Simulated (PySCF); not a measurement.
Spectra and structures to be paired. Level of theory: PySCF, TDDFT CAM-B3LYP/def2-SVPD, vertical, gas phase, core orbitals frozen in the response. Geometries: PBE0-D3(BJ)/def2-SVP; one conformer of each isolated species. Triplets are in the Tamm–Dancoff approximation. Atoms past krypton carry core potentials; spin–orbit coupling is left out.

A. `CC(=S)c1ccco1`
B. `C#[C][In]([CH2]C)[CH2]C`
C. `[NH3]->[Zr](<-[NH3])([F])([F])([F])[F]`
D. `F[C@H](Cl)C(F)(F)F`
E. `C[N+](C)(C)[BH2-]Br`

Lowest singlet levels (six at most, fewer where fewer were computed) with oscillator strengths:

1. 163 nm (f 0.001); 156 nm (f 0.002); 138 nm (f 0.023); 132 nm (f 0.051); 129 nm (f 0.019); 124 nm (f 0.032); T1 6.84 eV
2. 157 nm (f 0.062); 155 nm (f 0.001); 150 nm (f 0.092); 148 nm (f 0.070); 145 nm (f 0.000); 145 nm (f 0.018); T1 7.71 eV
3. 187 nm (f 0.017); 181 nm (f 0.019); 176 nm (f 0.048); 169 nm (f 0.026); 164 nm (f 0.026); 164 nm (f 0.000); T1 6.49 eV
4. 288 nm (f 0.000); 239 nm (f 0.000); 223 nm (f 0.009); 223 nm (f 0.041); 211 nm (f 0.182); 191 nm (f 0.000); T1 4.09 eV
5. 536 nm (f 0.000); 312 nm (f 0.411); 222 nm (f 0.003); 204 nm (f 0.050); 198 nm (f 0.111); 194 nm (f 0.000); T1 1.91 eV

**Question.** Which spectrum belongs to which structure?

**Answer.** 1 = D, 2 = C, 3 = E, 4 = B, 5 = A.
- A: S1 at 2.31 eV, HOMO→LUMO (97%); Löwdin shares by element: HOMO sulfur 76%, carbon 16% or more; LUMO carbon 46% or more, sulfur 31% (atoms not listed hold the other 23%); HOMO -7.69 and LUMO -1.51 eV; point group Cs, 2 of its 6 listed states under f = 0.0005.
- B: S1 at 4.30 eV, HOMO→LUMO (98%); Löwdin shares by element: HOMO carbon 50% or more, indium 15% (atoms not listed hold the other 35%); LUMO indium 56%, carbon 27% or more (atoms not listed hold the other 18%); HOMO -8.09 and LUMO -0.51 eV.
- C: S1 at 7.90 eV, HOMO→LUMO+1 (58%), HOMO→LUMO (37%); for S1 the Löwdin share of zirconium is at most 11% in HOMO and 67% in LUMO+1 (ligand-to-metal charge transfer by this measure); HOMO -11.20 and LUMO 0.08 eV.
- D: S1 at 7.61 eV, HOMO→LUMO (88%); Löwdin shares by element: HOMO chlorine 74%, carbon 12% or more, hydrogen 4%; LUMO chlorine 60%, carbon 21% or more, hydrogen 5%, fluorine 5% or more; HOMO -11.07 and LUMO 0.79 eV.
- E: S1 at 6.62 eV, HOMO→LUMO (62%), HOMO→LUMO+1 (29%); Löwdin shares by element: HOMO bromine 73%, boron 13%, hydrogen 10% or more; LUMO carbon 22% or more, boron 14%, hydrogen 9% or more (atoms not listed hold the other 55%); HOMO -8.12 and LUMO 0.84 eV; point group Cs, 1 of its 6 listed states under f = 0.0005.

Run times: 5 timed runs behind this (TDDFT CAM-B3LYP/def2-SVPD; inputs of 8 to 18 atoms) took 71 s to 3.5 min of wall time each (median 2.7 min), on one thread of AMD EPYC or Intel Xeon 6975P-C (where recorded). Some hosts were shared with other jobs, which can slow a run.
